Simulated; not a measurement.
# Match the barriers

Saddle point of C$_{2}$H$_{8}$GaN, singlet (C₂H₈GaN ([CH3][Ga]([CH3])[NH2]) → C₂H₅Ga ([CH2][Ga][CH3]) + NH₃ (still joined by a long Ga–N bond); bonds formed: N2–H4; bonds broken: C3–H4; bonds weakened to dative contacts: Ga1–N2), PBE0-D4/def2-TZVP structure:

Ga1  (-0.315, -0.316, -0.193)
N2  (1.113, 0.576, 0.998)
C3  (1.142, -1.440, -0.606)
H4  (1.655, -0.273, 0.225)
C5  (-1.949, 0.727, -0.434)
H6  (1.162, 0.486, 2.006)
H7  (1.409, 1.514, 0.751)
H8  (1.354, -2.133, 0.218)
H9  (1.226, -1.957, -1.560)
H10  (-2.636, 0.249, -1.133)
H11  (-1.709, 1.727, -0.802)
H12  (-2.452, 0.840, 0.529)
(Å)

Computed with an electronic-structure code (basis: def2-TZVPP, with def2-QZVPP for the basis limit); correlated methods freeze the cores. Filled d shells of the heavier atoms are correlated. The def2 sets are not built for correlating such inner shells, so the correlated values are less sure here. Extrapolation: Hartree–Fock as exp(−7.88 √X), correlation as X^−2.97. Four methods, as single points on the PBE0-D4 structures, gave these electronic barriers from the start structure: 244.9, 267.7, 300.0, 343.4 kJ/mol.

Question: The methods were, in alphabetical order, BHLYP-D4, HF, PBE-D4, PBE0-D4. Which gave which? (Judge from chemistry; the calculation decides.)

Answer: Computed: PBE-D4 244.9; PBE0-D4 267.7; BHLYP-D4 300.0; HF 343.4 kJ/mol. For comparison, CCSD(T) at an estimated basis limit (MP2 extrapolated from triple and quadruple zeta, plus CCSD(T) − MP2 in triple zeta) gives 283.5 kJ/mol.

No T1 diagnostic of these runs exceeds 0.015. The restricted Hartree–Fock reference is unstable towards an unrestricted one at one or more of these structures.

Labels in which every atom is bracketed show which atoms are joined, not bond orders.

For scale, one of the runs: CCSD(T)/def2-TZVPP, 253 basis functions, launched by `dft run in.yaml --threads 8 --pin off --events-out ev --progress --plain --max-ram 19148MiB`. Hardware: 8 CPU threads of an Arm Neoverse V1, shared host. Wall time 120 s; peak host memory 5.7 GiB.
